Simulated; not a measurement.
Reactions of CH5FSiTe, SMILES `FC([SiH3])[TeH]`.

Computed with an electronic-structure code on PBE0-D4/def2-TZVP structures; ΔE is electronic, products minus reactants. CCSD(T)/CBS is the MP2 limit (def2-TZVPP, def2-QZVPP) plus CCSD(T) − MP2 in def2-TZVPP, frozen cores. This one scheme is used for every species. def2 core potentials past Kr. For Ge, Te outer-core shells are correlated without core-valence functions, which leaves a few kJ/mol of doubt a bond. Scalar relativity is left out up to krypton. One conformer a species, not always the lowest.

```csv
reaction,HF/CBS(def2) (eV),CCSD(T)/CBS(def2) (eV)
`FC([SiH3])[TeH]` + H₂ → `FC[TeH]` + SiH₄,-0.70,-0.33
`FC([SiH3])[TeH]` + `CC(O)O` → `CC(O)O[SiH3]` + `FC[TeH]`,-1.20,-0.92
`FC([SiH3])[TeH]` + `[SiH3]CC=S` → `[SiH3][SiH2]CC=S` + `FC[TeH]`,-0.13,-0.17
`FC([SiH3])[TeH]` + `[CH3][Al]([OH])[SiH3]` → `[CH3][Al]([SiH3])[O][SiH3]` + `FC[TeH]`,-1.63,-1.25
`FC([SiH3])[TeH]` + SiH₄ → `[SiH3][TeH]` + `FC[SiH3]`,-1.10,-0.89
`FC([SiH3])[TeH]` + `BC=O` → `O=CB[TeH]` + `FC[SiH3]`,-1.36,-1.18
`FC([SiH3])[TeH]` + `[AlH2][SH]` → `F[CH]([SiH3])[AlH][SH]` + H₂Te,-0.32,-0.24
`FC([SiH3])[TeH]` + `[SiH3]S` → `FC([SiH3])[SiH2]S` + H₂Te,-0.32,-0.23
`FC([SiH3])[TeH]` + `[CH3][GeH3]` → `[GeH3][CH2][TeH]` + `FC[SiH3]`,-0.04,0.07
`FC([SiH3])[TeH]` + `COB(N)O` → `COB(N)O[SiH3]` + `FC[TeH]`,-1.37,-1.05
```

Largest T1 diagnostic: 0.021, for `BC=O`.

Wall-clock times of runs on species here: CCSD(T)/def2-TZVPP single point (23 runs), 0.1 s to 8.2 min each. They ran on 2 to 4 threads of various AMD EPYC, Arm Neoverse and Intel Xeon processors (where recorded), plus one NVIDIA H100 GPU for one of the runs. Some shared hosts and GPUs; development build.
